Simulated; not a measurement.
Neutral rutherfordium, 104 electrons, occupied as [Hg] 5f14 6p5 6d2 7s2 7p1 (not the ground configuration).

Method: scalar-relativistic Kohn-Sham, AM05, spin-unpolarised, spherical densities, point nucleus; computed with a radial shooting solver on a logarithmic mesh with Libxc functionals.

Energy parts (hartree):
part                        energy
total                  -38506.2445
kinetic                 48571.2704
electron-nucleus      -100514.4913
Hartree                 14013.1387
exchange-correlation     -576.1622

Orbitals (lengths in bohr, moments of r in powers of bohr; <r^-3> diverges for s and p1/2; r(90%) holds 90 % of the orbital's charge):
orbital  occ.  eigenvalue (hartree)  r(90%)      <r^2>  <r^-3>   <1/r>
1s          2             -5814.316  0.0211  0.0001799       -   158.2
2s          2             -1142.781  0.0740   0.002645       -   37.27
2p          6             -896.9802  0.0752   0.002578   81750   28.35
3s          2             -299.5213   0.180    0.01707       -   13.48
3p          6             -233.2257   0.194    0.01951   20840   11.04
3d         10             -187.2071   0.184    0.01646    2027   10.07
4s          2             -81.75888   0.373    0.07692       -   5.903
4p          6             -60.26952   0.415    0.09399    5839   4.960
4d         10             -42.73954   0.438     0.1014   529.5   4.465
4f         14             -25.46302   0.436    0.09411   123.3   4.122
5s          2             -19.55331   0.738     0.3069       -   2.759
5p          6             -12.56811   0.851     0.4038    1567   2.305
5d         10              -6.43714   0.997     0.5375   120.8   1.944
5f         14              -0.85204    1.46      1.043   16.54   1.415
6s          2              -3.06557    1.61      1.432       -   1.182
6p          5              -1.41156    2.07      2.326   250.4  0.9022
6d          2              -0.18491    3.77      6.905   7.938  0.5361
7s          2              -0.28891    4.45      10.47       -  0.4133
7p          1              -0.07568    7.23      26.34   16.64  0.2619

The highest occupied level is 7p at -2.059 eV. Summed over all electrons, <r^2> = 102.0 bohr^2, which gives a Langevin (diamagnetic) susceptibility term of -80.8 x 10^-6 cm^3/mol. The density falls to 0.001 e/bohr^3 at r = 5.19 bohr.

Run time: the run behind this needed 0.23 s (wall time) on one thread (processor not recorded).
